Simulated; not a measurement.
The numbers below are computed, except where a source is named.
Charge is removed step by step from the 7p up level of neutral flerovium, starting from [Rn] 5f14 6d10 7s2 7p(up 2, down 0). Level of theory: scalar-relativistic Kohn-Sham, PBE, spin-polarised, spherical densities, finite nucleus; Fermi nuclear charge, rms radius 6.1 fm (estimated from 0.836 A^(1/3) + 0.57 fm) (a radial shooting solver on a logarithmic mesh with Libxc functionals).

removed (e)  E - E(0) (eV)  eigenvalue (eV)  E minus straight line (eV)
0                    0.000           -3.628                       0.000
0.1                  0.390           -4.173                      -0.260
0.2                  0.834           -4.729                      -0.464
0.3                  1.335           -5.296                      -0.612
0.4                  1.893           -5.873                      -0.704
0.5                  2.509           -6.460                      -0.737
0.6                  3.184           -7.055                      -0.711
0.7                  3.920           -7.659                      -0.625
0.8                  4.715           -8.271                      -0.478
0.9                  5.573           -8.890                      -0.270
1                    6.492           -9.517                       0.000

Removing the whole electron costs 6.492 eV by Delta-SCF, against 3.628 eV from minus the eigenvalue at the starting occupation. Slater's transition state (half an electron removed) gives 6.460 eV. Integrating minus the eigenvalue over the occupation (Janak's theorem) gives 6.497 eV. In this scalar-relativistic scheme the density is built from large components alone, so the theorem holds only approximately. The mean slope of the eigenvalue, de/dn, is 5.89 eV per electron.

Run times: 11 timed runs behind this took 0.55 to 0.57 s of wall time each (median 0.55 s), on one thread (processor not recorded).
